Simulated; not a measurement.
PBE against B3LYP (VWN5) for B2F3, multiplicity 2. Each level is taken at its own relaxed geometries (where no basis is named, def2-TZVP; DFT functionals carry a dispersion term only where D3 is named).

The structure compared is the lowest at B3LYP (VWN5) among those that both levels reach and that pass the checks made (modes over 15 cm⁻¹, clear bonding, no singlet with degenerate open orbitals and, where defined, T1 under 0.022 for singlets or 0.03 for open shells and <S²> within 0.1 of the pure value). Its geometry at B3LYP (VWN5):

```xyz
5

F      2.1558    -0.3091    -0.2487
B      1.0038    -0.1953     0.3284
B     -0.6004     0.0949    -0.0071
F     -1.1047     1.3211     0.0922
F     -1.4547    -0.9115    -0.1648
```
Charge 0, spin multiplicity 2.

```json
[
 {"quantity": "mean B–B bond (Å)", "PBE": "1.661", "B3LYP (VWN5)": "1.664", "PBE − B3LYP (VWN5)": "-0.004"},
 {"quantity": "mean F–B bond (Å)", "PBE": "1.327", "B3LYP (VWN5)": "1.318", "PBE − B3LYP (VWN5)": "+0.009"},
 {"quantity": "highest mode (cm⁻¹)", "PBE": "1482", "B3LYP (VWN5)": "1499", "PBE − B3LYP (VWN5)": "-17"},
 {"quantity": "harmonic zero-point energy (kcal/mol)", "PBE": "8.84", "B3LYP (VWN5)": "9.08", "PBE − B3LYP (VWN5)": "-0.24"}
]
```

The ab initio and DFT runs are unrestricted. Only some starts were tried; other isomers or loose complexes may lie lower. Modes are matched by rank, not by symmetry. 

B3LYP (VWN5) is itself an approximate functional, so these are differences between two approximations. Differences are taken before rounding.
Like structures have the same bonds, angles within 12° and torsions within 30°; open shells and d-metal species must also agree within 0.045 Å and 12 % in the top mode, and such a diatomic may not be both longer by over 0.015 Å and stiffer by over 3 % at one level, to screen out the grossest mismatches of electronic state.
Bonds are judged by distance (1.2 times the sum of covalent radii, 1.32 for bridging hydrogen, 1.5 where pieces are held stiffly; atoms across a flat four-ring of two O, N, S or halogen bridges, and doubly bridged s-block atoms, are not joined).
